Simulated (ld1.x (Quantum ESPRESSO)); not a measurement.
## Plane-wave convergence, TM potential for Fe (Z = 26)

iron (Fe), norm-conserving Troullier–Martins (Kleinman–Bylander form), made with ld1.x (Quantum ESPRESSO) 7.5 (PBE, scalar-relativistic). Core [Ar], reference 3d6 4s2 4p0. Waves: 4s (bound): rc 2.65 bohr; 4p (bound, empty): rc 2.20 bohr; 3d (bound): rc 1.70 bohr. Local part: all-electron potential smoothed inside 2.45 bohr (lloc = -1). Core correction: a·sin(br)/r model core inside 1.45 bohr.

The pseudo-atom Hamiltonian at the reference potential is diagonalised in spherical Bessel functions j_l(qr) that vanish at 20 bohr, with q² up to the cutoff. All-electron valence levels (Ry): 4s -0.3889, 4p -0.0974, 3d -0.5516.

Task: How do the lowest levels (Ry) of each channel move with the cutoff, and are there ghosts?

Result:

```
cutoff (Ry)     s #1    s #2     p #1     d #1    d #2    f #1    f #2  Σ f·Δε (mRy)
          8  -0.3872  0.0034  -0.0968   0.0575  0.1371  0.1111  0.2347        3657.9
         15  -0.3880  0.0033  -0.0970   0.0572  0.1360  0.1111  0.2347        3654.8
         25  -0.3889  0.0032  -0.0974   0.0565  0.1323  0.1111  0.2347        3648.4
         40  -0.3890  0.0032  -0.0974  -0.0726  0.0645  0.1111  0.2347        2874.1
         60  -0.3890  0.0032  -0.0974  -0.4931  0.0603  0.1111  0.2347         350.9
         90  -0.3890  0.0032  -0.0974  -0.5509  0.0601  0.1111  0.2347           3.9
        120  -0.3890  0.0032  -0.0974  -0.5513  0.0601  0.1111  0.2347           1.7
        180  -0.3890  0.0032  -0.0974  -0.5516  0.0601  0.1111  0.2347           0.1
        400  -0.3890  0.0032  -0.0974  -0.5516  0.0601  0.1111  0.2347           0.0
```

Result: no extra level below or beside the all-electron valence levels (s, p, d, f tested); 10 mRy is reached at 90 Ry and 1 mRy at 140 Ry.

Its largest configuration-test error is -329 meV.

The calculation behind this took 1.1 s on one thread (processor not recorded).
